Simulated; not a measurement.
Program: an electronic-structure code. Geometries: PBE0-D4/def2-TZVP. ΔE: electronic, gas phase. CCSD(T)/CBS adds triple-zeta CCSD(T) − MP2 to the extrapolated MP2 energy (def2 sets, frozen cores). This one scheme is used for every species. Functionals use def2-TZVPP. Each species was taken in one conformer, which may not be the lowest.

`C[Si](C)(Cl)Cl` + NH₃ → `C[Si](N)(Cl)Cl` + CH₄  (ligand exchange at the Si–C bond)

**Question.** Is it downhill or uphill in electronic energy at CCSD(T)/CBS, and by how much? (Best estimate.)

**Answer.** Computed: Downhill: ΔE = -59.2 kJ/mol.

**Question.** What do these levels give: BLYP-D4, CAM-B3LYP-D4, ωB97X-V, SCS-MP2/def2-TZVPP, MP2/def2-QZVPP, SCS-MP2/def2-QZVPP? (Estimate.)

**Answer.** The program gave: BLYP-D4 -61.9, CAM-B3LYP-D4 -65.0, ωB97X-V -60.3, SCS-MP2/def2-TZVPP -61.9, MP2/def2-QZVPP -60.6, SCS-MP2/def2-QZVPP -62.0 kJ/mol.

Largest T1 diagnostic among the species: 0.009.

Leaving LDA and LC-ωPBE aside and taking each functional with its dispersion term where it has one, the values, not all of them listed here, spread over 10.2 kJ/mol, from BHLYP-D4 to PBE-D4. LDA lies −3.5 kJ/mol from PBE without D4. From BLYP to BHLYP (50 % exact exchange), in def2-TZVPP and without D4, ΔE moves by −4.5 kJ/mol. In def2-TZVPP, CCSD(T) changes the Hartree–Fock value by +10.2 kJ/mol (the triples alone add +1.1 kJ/mol) and MP2 changes it by +8.8 kJ/mol.

Wall-clock times of runs on species here (4 to 11 atoms): BLYP-D4/def2-TZVPP single point (4 runs), 0.25 to 2.8 s each; CCSD(T)/def2-TZVPP single point (4 runs), 0.55 s to 3.9 min each. They ran on 2 to 4 threads of AMD EPYC 7R13 or Arm Neoverse V1 (where recorded). Some hosts were shared, and the program was a development build.
